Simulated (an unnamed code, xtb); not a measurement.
One start relaxed at several levels (xtb for GFN2-xTB, else the unnamed code in def2-TZVP; the unnamed code runs restricted): FH5O2Si2 (intended: SMILES O[SiH2][Si@H](O)F), positions of O1 and F5 exchanged.

```xyz
10

O      1.6066     1.6373    -0.0981
Si    -0.1492    -0.9883     0.5098
Si     0.1141     0.9762    -0.5213
O      0.0472     0.7474    -2.2210
F     -0.0808    -0.7588     2.2091
H     -0.8767    -0.2083     2.4193
H     -1.4513    -1.5641     0.1415
H      0.9256    -1.9020     0.0952
H     -0.9611     1.8897    -0.1074
H      0.8256     0.1709    -2.4272
```
Charge 0, spin multiplicity 1.

Bonds are judged by distance (1.2 times the sum of covalent radii, 1.32 for bridging hydrogen, 1.5 where pieces are held stiffly; atoms across a flat four-ring of two O, N, S or halogen bridges, and doubly bridged s-block atoms, are not joined).

```
level                                                    first stationary point  lowering from it (kcal/mol)                                                          final structure  point group  F–Si bonds (Å)  O–Si bonds (Å)  Si–Si bonds (Å)  lowest mode (cm⁻¹)  rough cost (core-s, shared machine)
--------  ---------------------------------------------------------------------  ---------------------------  -----------------------------------------------------------------------  -----------  --------------  --------------  ---------------  ------------------  -----------------------------------
GFN2-xTB   very flat minimum (lowest mode 5 cm⁻¹; its symmetry is not resolved)                          0.0  complex of H4O2Si2 + FH (closest contact O···H 1.5 Å), F.O=[SiH][SiH2]O           C1               -  1.518 to 1.631            2.291                   5                                    -
PBE                                                                     minimum                          0.0                                                         O[SiH](O)[SiH2]F           C1           1.640  1.662 to 1.665            2.375                  23                                  600
PBE0      very flat minimum (lowest mode 18 cm⁻¹; its symmetry is not resolved)                          0.0                                                         O[SiH](O)[SiH2]F           C1      (withheld)      (withheld)       (withheld)                  18                                 1000
```

### Question
Estimate the withheld PBE0 entries.

### Answer

- PBE0, F–Si bonds (Å): 1.619
- PBE0, O–Si bonds (Å): 1.642 to 1.645
- PBE0, Si–Si bonds (Å): 2.366

GFN2-xTB: Another start of this set ends 37.1 kcal/mol lower at this level (the intended structure, SMILES O[SiH2][Si@H](O)F; C1).
GFN2-xTB: Distances between the pieces and their soft modes are only loosely converged.
PBE0: Another start of this set ends 0.22 kcal/mol lower at this level (the intended structure, SMILES O[SiH2][Si@H](O)F; C1).
